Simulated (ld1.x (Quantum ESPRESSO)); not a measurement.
# Scattering properties, TM potential for zirconium (Zr)

```
Element                 : Zr
Generator               : ld1.x (Quantum ESPRESSO) 7.5
Type                    : norm-conserving Troullier–Martins (Kleinman–Bylander form)
Functional              : PBEsol
Relativity              : scalar-relativistic
Frozen core             : [Kr]
Valence charge          : 4
Reference configuration : 4d2 5s2 5p0
Partial waves           : 5s (bound): rc 2.40 bohr; 5p (bound, empty): rc 3.25 bohr; 4d (bound): rc 1.90 bohr
Local potential         : all-electron potential smoothed inside 1.60 bohr (lloc = -1)
Core correction         : Bessel-smoothed model core inside 0.82 bohr
```

The phase is arctan(r·u′/u) with u = r·R(r), unwrapped; energies in Ry, scanned from -2 to 5 Ry. A pole is an energy at which the radial function vanishes at the test radius. The pseudo phase is shifted by a multiple of π to meet the all-electron one at the reference energy, and phase errors are pseudo minus all-electron; the curves can meet again beyond the range given. Levels narrower than the energy grid can be missing from the lists of poles.

| channel | radius (bohr) | reference energy (Ry) | poles, all-electron | poles, pseudo | unbroken range about the reference energy with phases within 0.05 rad | phase error 1 Ry above the reference energy (rad) |
| --- | --- | --- | --- | --- | --- | --- |
| s | 3.55 | -0.33 | 0.70 | 0.61, 2.43 | below 0.9 | -0.026 |
| p | 3.55 | -0.11 | 1.46 | 1.29, 4.62 | below 1.6 | -0.023 |
| d | 3.55 | -0.27 | -0.06, 2.98 | -0.06, 2.96 | below 4.8 | -0.001 |

Note: ghost states, extra bound levels that the all-electron valence spectrum of the same l lacks: s at -76.8 eV, p at -28.6 eV. A true bound ghost makes a file unfit for plane-wave use.

Phases in the d channel:

```
E (Ry)  all-electron  pseudo
 -2.00         1.365   1.365
 -1.52         1.331   1.331
 -1.04         1.264   1.264
 -0.56         1.001   1.001
 -0.08        -1.553  -1.553
  0.40        -1.845  -1.846
  0.88        -2.212  -2.214
  1.36        -3.728  -3.738
  1.84        -4.435  -4.438
  2.32        -4.607  -4.609
  2.80        -4.690  -4.691
  3.28        -4.748  -4.751
  3.76        -4.806  -4.810
  4.24        -4.885  -4.893
  4.72        -5.060  -5.089
```

Cost: the run behind this needed 1.8 s of wall time on one thread (processor not recorded).
